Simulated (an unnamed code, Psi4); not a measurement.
The unnamed code was given this input:
Unnamed-code input:
```yaml
crystal:
  periodic: [false, false, false]
  atoms:
    - {symbol: Ga, position_ang: [1.62364379, 0.00011826, 0.00217099]}
    - {symbol: Ga, position_ang: [-1.62364379, -0.00011826, -0.00217099]}
    - {symbol: Cl, position_ang: [-0.00012367, 1.64164477, 0.00306662]}
    - {symbol: Cl, position_ang: [2.57654889, -0.00326780, 1.85325519]}
    - {symbol: Cl, position_ang: [2.58149517, 0.00364351, -1.84635832]}
    - {symbol: Cl, position_ang: [0.00012367, -1.64164477, -0.00306662]}
    - {symbol: Cl, position_ang: [-2.58149517, -0.00364351, 1.84635832]}
    - {symbol: Cl, position_ang: [-2.57654889, 0.00326780, -1.85325519]}
basis:
  gaussian:
    orbitals: STO-3G
hamiltonian:
  xc: blyp
accuracy: high
```

Task: Convert this to an input for Psi4.

Result: Several could match; the one computed here: 
```
memory 2 GB

molecule {
0 1
Ga    1.62364379    0.00011826    0.00217099
Ga   -1.62364379   -0.00011826   -0.00217099
Cl   -0.00012367    1.64164477    0.00306662
Cl    2.57654889   -0.00326780    1.85325519
Cl    2.58149517    0.00364351   -1.84635832
Cl    0.00012367   -1.64164477   -0.00306662
Cl   -2.58149517   -0.00364351    1.84635832
Cl   -2.57654889    0.00326780   -1.85325519
}

set {
  basis sto-3g
  scf_type pk
  puream true
  d_convergence 1e-8
  dft_radial_points 99
  dft_spherical_points 590
}

energy('blyp')
print_variables()
```

Both were run: the unnamed code gave -6535.484391 Eh and Psi4 -6535.484392 Eh, 0.001 mEh apart.
